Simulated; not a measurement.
Cf+, configuration [Rn] 5f10 7s1.

All-electron calculation, scalar-relativistic Kohn-Sham, r2SCAN, spin-polarised, spherical densities, finite nucleus; open shells are filled with parallel spins first (spin-orbit coupling, left out, can overturn this in heavy ions); meta-GGA in the generalised Kohn-Sham scheme; Fermi nuclear charge, rms radius 5.84 fm (estimated from 0.836 A^(1/3) + 0.57 fm). Program: a radial shooting solver on a logarithmic mesh with Libxc functionals.

Energy parts (eV):
part                       energy
total                  -895709.85
kinetic                1082819.62
electron-nucleus      -2293972.37
Hartree                 329866.45
exchange-correlation    -14423.54

Orbitals (lengths in bohr, moments of r in powers of bohr; r(max) is where P^2 peaks):
orbital  occ.  eigenvalue (eV)    r(max)
1s up       1        -135638.7  0.007210
1s down     1        -135638.7  0.007210
2s up       1        -26039.54   0.04368
2s down     1        -26039.54   0.04368
2p up       3        -21122.28   0.03806
2p down     3        -21122.27   0.03806
3s up       1        -6726.681    0.1241
3s down     1        -6725.939    0.1241
3p up       3        -5377.550    0.1285
3p down     3        -5376.763    0.1285
3d up       5        -4314.942    0.1055
3d down     5        -4314.340    0.1055
4s up       1        -1788.650    0.2757
4s down     1        -1788.305    0.2757
4p up       3        -1347.744    0.2975
4p down     3        -1347.533    0.2975
4d up       5        -941.0380    0.3001
4d down     5        -940.7662    0.3002
4f up       7        -525.3064    0.2581
4f down     7        -524.7009    0.2582
5s up       1        -413.7797    0.5653
5s down     1        -411.7659    0.5644
5p up       3        -274.5949    0.6307
5p down     3        -271.7966    0.6294
5d up       5        -136.9097    0.7043
5d down     5        -133.5547    0.7025
6s up       1         -65.0982     1.189
6s down     1         -62.5148     1.195
6p up       3         -32.3024     1.440
6p down     3         -30.6003     1.453
5f up       7         -11.9012    0.8690
7s up       1          -9.8492     3.150
5f down     3          -8.7987    0.8703
7s down     0          -7.9358     3.209

The highest occupied level is 5f down at -8.799 eV. For comparison, the ionisation energy in NIST's Atomic Spectra Database is 12.0 eV (semi-empirical). In exact Kohn-Sham theory the highest level is minus the ionisation energy, but local and semilocal functionals leave it too shallow, through self-interaction and a potential that decays too fast; potentials with the right tail come closer. The electron density at the nucleus is 1.149e+07 e/bohr^3 (large components only). The spin density at the nucleus is 271.7 e/bohr^3 (1s 1.3, 2s -1.0, 3s -26.3, 4s 34.4, 5s -100.4, 6s 90.5, 7s 273.3). Summed over all electrons, <r^2> = 68.95 bohr^2, which gives a Langevin (diamagnetic) susceptibility term of -54.6 x 10^-6 cm^3/mol.

Cost: the run behind this needed 0.25 s of wall time on one thread (processor not recorded).
